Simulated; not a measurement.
Values are calculated unless marked as measured or tabulated.
In3+, 46 electrons, occupied as [Ar] 3d10 4s1.75 4p6 4d10 4f0.25 (fractional occupations, a model configuration).

Level of theory: non-relativistic Kohn-Sham, r2SCAN, spin-polarised, spherical densities, point nucleus; open shells are filled with parallel spins first (spin-orbit coupling, left out, can overturn this in heavy ions); meta-GGA in the generalised Kohn-Sham scheme; relativity is left out, which matters for an element this heavy (a radial shooting solver on a logarithmic mesh with Libxc functionals).

Energy parts (hartree):
| part | energy |
|---|---|
| total | -5739.52154 |
| kinetic | 5737.30371 |
| electron-nucleus | -13600.18367 |
| Hartree | 2278.68177 |
| exchange-correlation | -155.32335 |

Orbitals (lengths in bohr, moments of r in powers of bohr):
[
 {"orbital": "1s up", "occ.": "1", "eigenvalue (hartree)": "-987.8306", "<r^2>": "0.001291", "<r>": "0.03106"},
 {"orbital": "1s down", "occ.": "1", "eigenvalue (hartree)": "-987.8278", "<r^2>": "0.001291", "<r>": "0.03106"},
 {"orbital": "2s up", "occ.": "1", "eigenvalue (hartree)": "-146.2267", "<r^2>": "0.02119", "<r>": "0.1343"},
 {"orbital": "2s down", "occ.": "1", "eigenvalue (hartree)": "-146.2248", "<r^2>": "0.02119", "<r>": "0.1343"},
 {"orbital": "2p up", "occ.": "3", "eigenvalue (hartree)": "-136.5192", "<r^2>": "0.01599", "<r>": "0.1146"},
 {"orbital": "2p down", "occ.": "3", "eigenvalue (hartree)": "-136.5169", "<r^2>": "0.01599", "<r>": "0.1146"},
 {"orbital": "3s up", "occ.": "1", "eigenvalue (hartree)": "-28.82992", "<r^2>": "0.1486", "<r>": "0.3607"},
 {"orbital": "3s down", "occ.": "1", "eigenvalue (hartree)": "-28.82730", "<r^2>": "0.1486", "<r>": "0.3607"},
 {"orbital": "3p up", "occ.": "3", "eigenvalue (hartree)": "-24.83865", "<r^2>": "0.1439", "<r>": "0.3524"},
 {"orbital": "3p down", "occ.": "3", "eigenvalue (hartree)": "-24.83561", "<r^2>": "0.1439", "<r>": "0.3524"},
 {"orbital": "3d up", "occ.": "5", "eigenvalue (hartree)": "-17.47767", "<r^2>": "0.1248", "<r>": "0.3243"},
 {"orbital": "3d down", "occ.": "5", "eigenvalue (hartree)": "-17.47430", "<r^2>": "0.1248", "<r>": "0.3243"},
 {"orbital": "4s up", "occ.": "1", "eigenvalue (hartree)": "-5.38279", "<r^2>": "0.8714", "<r>": "0.8780"},
 {"orbital": "4s down", "occ.": "0.75", "eigenvalue (hartree)": "-5.36648", "<r^2>": "0.8730", "<r>": "0.8788"},
 {"orbital": "4p up", "occ.": "3", "eigenvalue (hartree)": "-4.06774", "<r^2>": "0.9908", "<r>": "0.9319"},
 {"orbital": "4p down", "occ.": "3", "eigenvalue (hartree)": "-4.05310", "<r^2>": "0.9932", "<r>": "0.9330"},
 {"orbital": "4d up", "occ.": "5", "eigenvalue (hartree)": "-1.90840", "<r^2>": "1.489", "<r>": "1.124"},
 {"orbital": "4d down", "occ.": "5", "eigenvalue (hartree)": "-1.89746", "<r^2>": "1.494", "<r>": "1.126"},
 {"orbital": "4f up", "occ.": "0.25", "eigenvalue (hartree)": "-0.37484", "<r^2>": "23.66", "<r>": "4.549"}
]

The highest occupied level is 4f up at -10.200 eV. Summed over all electrons, <r^2> = 30.86 bohr^2, which gives a Langevin (diamagnetic) susceptibility term of -24.4 x 10^-6 cm^3/mol. The electron density at the nucleus is 8.264e+04 e/bohr^3. Spin moment in Bohr magnetons: 0.5.

Run on one thread of a shared host, so times are rough (Arm Neoverse V2): 0.14 s of CPU time, 0.14 s wall, 11 iterations on 2476 mesh points.
